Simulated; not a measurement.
Computed with an electronic-structure code on PBE0-D4/def2-TZVP structures; ΔE is electronic, products minus reactants. CBS: MP2 limit from def2 TZ/QZ plus the TZ coupled-cluster correction, frozen cores. This one scheme is used for every species. DFT in def2-TZVPP. B3LYP here is the variant with VWN-RPA as its local correlation; programs differ in this. HSE06 is defined as in plane-wave codes. For Ga outer-core shells are correlated without core-valence functions, which leaves a few kJ/mol of doubt a bond. Scalar relativity is left out up to krypton. One conformer a species, not always the lowest.

Consider the hydrogenolysis of a Ga–C bond: `C[CH2][Ga]([OH])[F]` + H₂ → `[OH][GaH][F]` + ethane.

`C[CH2][Ga]([OH])[F]`:

Z-matrix (Å, degrees):
```
C
C 1 1.524
H 1 1.093 2 111.9
H 1 1.093 2 111.2 3 119.7
H 1 1.093 2 111.9 3 -120.5
Ga 2 1.956 1 114.8 3 60.2
H 2 1.094 1 111.3 3 -178.6
H 2 1.094 1 111.3 3 -61.0
F 6 1.754 2 120.7 1 180.0
O 6 1.780 2 129.3 1 -0.0
H 10 0.959 6 114.2 2 0.0
```

H₂:

```xyz
2

H    -0.082   -0.297   -0.210
H     0.082    0.297    0.210
```

`[OH][GaH][F]`:

Z-matrix (Å, degrees):
```
Ga
O 1 1.771
F 1 1.746 2 111.1
H 1 1.545 2 128.8 3 180.0
H 2 0.959 1 114.5 3 -180.0
```

`CC`:

Cartesian coordinates in Å:
```
C -0.176 0.623 -0.396
C 0.176 -0.623 0.396
H 0.033 1.531 0.175
H 0.398 0.681 -1.324
H -1.235 0.640 -0.664
H -0.033 -1.531 -0.175
H -0.398 -0.681 1.324
H 1.235 -0.641 0.664
```

```tsv
level	ΔE (kJ/mol)	difference from CCSD(T)/CBS
LDA (SPW92)	-31.6	-5.3
PBE-D4	-29.1	-2.8
revPBE-D4	-26.5	-0.2
BLYP-D4	-29.2	-2.9
r2SCAN-D4	-32.4	-6.1
PBE0-D4	-34.0	-7.7
B3LYP-D4	-34.0	-7.7
r2SCANh-D4	-33.8	-7.5
r2SCAN0-D4	-35.7	-9.4
HSE06-D4	-34.1	-7.8
BHLYP-D4	-40.0	-13.7
ωB97X-V	-36.5	-10.2
B2PLYP	-38.3	-12.0
PBE-QIDH	-35.9	-9.6
PBE	-35.3	-9.0
revPBE	-37.8	-11.5
BLYP	-41.4	-15.1
r2SCAN	-34.1	-7.8
PBE0	-39.6	-13.3
r2SCANh	-35.7	-9.4
r2SCAN0	-37.9	-11.6
HSE06	-39.5	-13.2
BHLYP	-49.2	-22.9
CAM-B3LYP	-44.8	-18.5
LC-ωPBE	-40.5	-14.2
RPA@PBE/def2-TZVPP	-32.0	-5.7
HF/def2-SVP	-65.9	-39.6
MP2/def2-SVP	-37.2	-10.9
CCSD/def2-SVP	-46.9	-20.6
CCSD(T)/def2-SVP	-43.0	-16.7
HF/def2-TZVPP	-62.1	-35.8
MP2/def2-TZVPP	-26.1	0.2
SCS-MP2/def2-TZVPP	-33.2	-6.9
CCSD/def2-TZVPP	-37.2	-10.9
HF/def2-QZVPP	-63.3	-37.0
MP2/def2-QZVPP	-23.3	3.0
SCS-MP2/def2-QZVPP	-30.9	-4.6
HF/CBS(def2)	-63.4	-37.1
MP2/CBS(def2)	-20.5	5.8
CCSD/CBS(def2)	-31.5	-5.2
CCSD(T)/CBS	-26.3	0
```

Q: What do rigid-rotor, harmonic-oscillator terms from PBE0-D4/def2-TZVP frequencies (298.15 K, 1 bar) make of the CCSD(T)/CBS value? (Estimate.)

A: Computed: ΔZPE = +16.7 kJ/mol, ΔH = -15.4 kJ/mol, ΔS = 17 J/(mol·K), ΔG = -20.3 kJ/mol. Modes under 50 cm⁻¹ make the entropy rough.

Largest T1 diagnostic among the species: 0.015.

From BLYP to BHLYP (50 % exact exchange), in def2-TZVPP and without D4, ΔE moves by −7.8 kJ/mol. In def2-TZVPP, CCSD(T) changes the Hartree–Fock value by +30.1 kJ/mol (the triples alone add +5.2 kJ/mol) and MP2 changes it by +36.0 kJ/mol. Leaving LDA and LC-ωPBE aside and taking each functional with its dispersion term where it has one, the values, not all of them listed here, spread over 22.0 kJ/mol, from B97M-V to revPBE-D4. LDA lies +3.7 kJ/mol from PBE without D4.

CCSD(T)/CBS has its own doubt, a few kJ/mol and more with outer-core shells, so smaller differences from it don't rank the levels.

Wall-clock times of runs on species here (2 to 11 atoms): BLYP-D4/def2-TZVPP single point (4 runs), 0.1 to 2.3 s each on 2 to 4 threads; CCSD(T)/def2-SVP single point (4 runs), 0.1 to 13 s each on 2 to 4 threads; r2SCAN0-D4/def2-TZVPP single point (4 runs), 0.15 to 6.5 s each on 2 to 4 threads; LC-wPBE/def2-TZVPP single point, 3.3 s on 4 threads; PBE0-D4/def2-TZVP relaxation (4 runs), 0.15 s to 3 min each on 2 to 4 threads; CCSD(T)/def2-QZVPP single point (2 runs), 0.15 s to 4.8 min each on 2 threads. The processor was Arm Neoverse V1 (where recorded). Some hosts were shared with other jobs. The program was a development build.
